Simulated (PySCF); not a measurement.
Compound: C5H10O3Si.
Cartesian coordinates in Å at the PBE0-D3(BJ)/def2-SVP level; atoms count from 1:
```
atom  x, y, z in Å
C1     0.855    2.515   -0.666
C2     1.006    1.313   -1.237
Si3    0.159   -0.178   -0.550
O4     1.245   -1.364   -0.215
C5     2.531   -1.230    0.321
O6    -1.059   -0.803   -1.501
C7    -2.226   -0.973   -0.721
C8    -2.163    0.047    0.428
O9    -0.802    0.232    0.759
H10    1.349    3.413   -1.053
H11    0.225    2.643    0.221
H12    1.651    1.224   -2.120
H13    2.517   -1.377    1.415
H14    3.189   -1.995   -0.119
H15    2.973   -0.238    0.117
H16   -2.262   -2.005   -0.325
H17   -3.117   -0.818   -1.349
H18   -2.719   -0.307    1.312
H19   -2.604    1.011    0.114
```

Method: PySCF 2.14.0, PBE0-D3(BJ)/def2-SVP geometry optimisation, gas phase.

Masses are those of the commonest isotopes; rigid-rotor values at the optimised geometry. The values belong to one conformer with, in the numbering `[CH2:1]=[CH:2][Si:3]1([O:4][CH3:5])[O:6][CH2:7][CH2:8][O:9]1`, C1–C2–Si3–O4 -124°, C2–Si3–O4–C5 39°, C2–Si3–O6–C7 -129°, Si3–O6–C7–C8 27°, O6–C7–C8–O9 -32°, C7–C8–O9–Si3 23°.

Q: Give the principal moments of inertia and the rotational constants in MHz.

A: Ia = 275.82, Ib = 403.75, Ic = 527.71 u·Å²; 505379 MHz·u·Å²/I gives A = 1832, B = 1252, C = 957.7 MHz.

Q: What kind of rotor is it?

A: An asymmetric top; Ray's κ = -0.328.

Q: What does the inertial defect say?

A: Not planar: Δ = Ic − Ia − Ib = -151.86 u·Å². For a rigid frame Δ = −2 Σ m c², so Σ m c² = 75.93 u·Å² lies off the ab plane: 10.47 from hydrogen and 65.46 from heavier atoms. The atom farthest from that plane is 1.70 Å away.

Q: Which lines would a microwave search look for?

A: The dipole components are |μa| = 0.34 D, |μb| = 1.01 D, |μc| = 0.65 D. The squared components, which scale the intensities, stand as 0.11 : 1.00 : 0.42 (a : b : c). Some lines, for components of 0.1 D or more:

```
type  branch         J(Ka,Kc)   MHz  lower level (cm⁻¹)
   c       Q  2(1,2) ← 2(0,2)   373               0.218
   c       Q  1(1,1) ← 1(0,1)   581               0.074
   b       Q  1(1,0) ← 1(0,1)   875               0.074
   a       Q  2(1,1) ← 2(1,2)   882               0.231
   b       Q  2(1,1) ← 2(0,2)  1255               0.218
   c       Q  2(2,1) ← 2(1,1)  1742               0.260
   b       Q  2(2,0) ← 2(1,1)  1828               0.260
   a       R  1(0,1) ← 0(0,0)  2209               0.000
   b       Q  2(2,1) ← 2(1,2)  2624               0.231
   b       R  1(1,1) ← 0(0,0)  2790               0.000
   c       R  1(1,0) ← 0(0,0)  3084               0.000
   b       R  2(0,2) ← 1(1,1)  3752               0.093
   a       R  2(1,2) ← 1(1,1)  4125               0.093
   a       R  2(0,2) ← 1(0,1)  4332               0.074
   b       R  2(1,2) ← 1(0,1)  4705               0.074
   a       R  2(1,1) ← 1(1,0)  4713               0.103
   c       R  2(1,1) ← 1(0,1)  5587               0.074
   b       R  2(2,1) ← 1(1,0)  6454               0.103
   c       R  2(2,0) ← 1(1,0)  6541               0.103
   c       R  2(2,1) ← 1(1,1)  6748               0.093
   b       R  2(2,0) ← 1(1,1)  6835               0.093
```

PBE0-D3(BJ)/def2-SVP frequencies: not computed here. No vibrational averaging or centrifugal distortion is included, and the geometry carries the error of its method. A rigid rotor knows nothing of internal rotation, which can split or shift real lines.

The PBE0-D3(BJ)/def2-SVP geometry optimisation behind this (19 atoms in its input) took 4 min on one thread of Arm Neoverse V2, with a peak memory of 0.76 GiB. The host was shared with other jobs.
